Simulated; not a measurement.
Valence configurations of the plutonium ion Pu3+ (all share [Rn]). Calculated with a radial shooting solver on a logarithmic mesh with Libxc functionals: Dirac Kohn-Sham, PBEsol, spin-unpolarised, spherical densities, point nucleus; open shells fill j = l - 1/2 first. Order these by energy: 5f3 7p2; 5f4 6d1; 5f3 7s2; 5f4 7p1; 5f3 7s1 7p1; 5f2.5 6d2 7s0.5; 5f3.5 6d1 7s0.5; 5f2 7s2 7p1; 5f4.5 7s0.5; 5f5.

Answer. From the lowest, in eV above it: 5f5 0.000; 5f4.5 7s0.5 3.517; 5f4 6d1 6.474; 5f3.5 6d1 7s0.5 11.486; 5f4 7p1 13.052; 5f3 7s2 20.070; 5f2.5 6d2 7s0.5 22.014; 5f3 7s1 7p1 25.485; 5f3 7p2 30.907; 5f2 7s2 7p1 42.505. NIST lists [Rn] 5f5 as the ground configuration; this level of theory agrees among the configurations tried. The energies are those of spherical spin-averaged densities, not of single terms.

Cost: 10 timed runs behind this took 0.25 to 0.35 s of wall time each (median 0.29 s), on one thread (processor not recorded).
